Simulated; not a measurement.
Consider the ligand exchange at the Si–N bond: `C=N[SiH2]Br` + `N[SiH3]` → `[SiH3]N[SiH2]Br` + `C=N`.

Computed with an electronic-structure code on PBE0-D4/def2-TZVP structures; ΔE is electronic, products minus reactants. CCSD(T)/CBS is the MP2 limit (def2-TZVPP, def2-QZVPP) plus CCSD(T) − MP2 in def2-TZVPP, frozen cores. This one scheme is used for every species. DFT in def2-TZVPP. For Br outer-core shells are correlated without core-valence functions, which leaves a few kJ/mol of doubt a bond. Scalar relativity is left out up to krypton. One conformer a species, not always the lowest.

`C=N[SiH2]Br`:

Cartesian coordinates in Å:
```
C 0.278 -1.061 -1.089
N -0.145 -0.870 0.082
Si -0.354 0.715 0.757
Br 1.064 0.934 2.442
H 0.558 -0.257 -1.787
H 0.388 -2.081 -1.473
H -0.060 1.797 -0.222
H -1.728 0.825 1.290
```

`N[SiH3]`:

Cartesian coordinates in Å:
```
N 0.429 0.148 -0.965
Si -0.326 -0.001 0.573
H 0.216 -0.518 -1.691
H 1.391 0.440 -1.022
H -1.785 -0.167 0.352
H 0.129 -1.147 1.416
H -0.054 1.244 1.337
```

`[SiH3]N[SiH2]Br`:

```xyz
10

Si    0.423   -1.505    0.231
N    -0.637   -0.188   -0.157
Si   -0.209    1.451   -0.381
Br   -0.036    2.590    1.534
H     1.803   -1.026   -0.027
H     0.302   -1.928    1.651
H     0.119   -2.681   -0.625
H    -1.626   -0.365   -0.045
H     1.122    1.517   -1.018
H    -1.261    2.137   -1.164
```

`C=N`:

```xyz
5

C     0.294    0.231    0.111
N    -0.278   -0.539   -0.707
H    -0.108    0.517    1.090
H     1.264    0.655   -0.156
H    -1.172   -0.864   -0.338
```

Q: Is it downhill or uphill in electronic energy at CCSD(T)/CBS, and by how much? (Estimate.)

A: the program gave: Downhill: ΔE = -33.7 kJ/mol.

Q: What do these levels give: revPBE-D4, BLYP-D4, r2SCAN-D4, B97M-V, r2SCANh-D4, CAM-B3LYP-D4, PBE0, BHLYP, MP2/def2-TZVPP, HF/def2-QZVPP, HF/CBS(def2), CCSD/CBS(def2)? (An estimate is asked.)

A: The calculation gave: revPBE-D4 -30.0, BLYP-D4 -29.9, r2SCAN-D4 -30.1, B97M-V -28.0, r2SCANh-D4 -30.5, CAM-B3LYP-D4 -30.8, PBE0 -28.9, BHLYP -28.3, MP2/def2-TZVPP -32.0, HF/def2-QZVPP -28.8, HF/CBS(def2) -28.8, CCSD/CBS(def2) -33.6 kJ/mol.

Largest T1 diagnostic among the species: 0.012.

The D4 term adds −3.9 kJ/mol with B3LYP and −2.3 kJ/mol with PBE0; it sums over pairs of atoms, weighted by their polarisabilities, and B3LYP, whose exchange is more repulsive, gets the larger term. At CCSD(T), def2-SVP lies −7.3 kJ/mol from the extrapolated value and def2-TZVPP −1.0 kJ/mol.

B3LYP here is the variant with VWN-RPA as its local correlation; programs differ in this.

Wall-clock times of runs on species here (5 to 10 atoms): BLYP-D4/def2-TZVPP single point (4 runs), 0.5 to 1.4 s each on 2 to 4 threads; PBE-D4/def2-TZVPP single point (4 runs), 0.65 to 1.9 s each on 2 to 4 threads; B3LYP-D4/def2-TZVPP single point (4 runs), 0.85 to 3.9 s each on 2 to 4 threads; r2SCAN-D4/def2-TZVPP single point (4 runs), 1.2 to 3.2 s each on 2 to 4 threads; MP2/def2-QZVPP single point (2 runs), 11 to 18 s each on 4 threads; PBE0-D4/def2-TZVP vibrational analysis (4 runs), 11 s to 2 min each on 2 to 4 threads. They ran on Arm Neoverse V2 or Intel Xeon Platinum 8488C (where recorded). Some hosts were shared, and the program was a development build.
